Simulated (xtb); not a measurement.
H6AgN2 (SMILES [NH3]->[Ag+]<-[NH3]), charge +1, singlet, geometry from GFN2-xTB (such geometries of metal compounds can be far from the true shape).

Here is a job for xtb.
```
$ xtb mol.xyz --gfn 2 --chrg 1 --etemp 3000 --json

# file mol.xyz
9

Ag    -0.00000000    -0.00000000     0.00000000
N     -1.24067725    -0.67082294     1.77286030
H     -1.65718678     0.11188149     2.27566513
H     -0.69325101    -1.19150804     2.45706103
H     -2.01203145    -1.27912100     1.50100505
N      1.24067725     0.67082294    -1.77286030
H      0.99615131     1.60911881    -2.08706888
H      1.12783478     0.06007285    -2.58104964
H      2.23848315     0.68955590    -1.56561269
```

Task: What does this run give for the total energy (a free energy at this electronic temperature), partial charges in atom order, HOMO-LUMO gap?

Result: 
| Property | Value |
|---|---|
| total energy (a free energy at this electronic temperature) | -12.3982 Eh |
| partial charges in atom order | Ag1 0.32, N2 -0.33, H3 0.22, H4 0.22, H5 0.22, N6 -0.33, H7 0.22, H8 0.22, H9 0.22 |
| HOMO-LUMO gap | 5.32 eV |
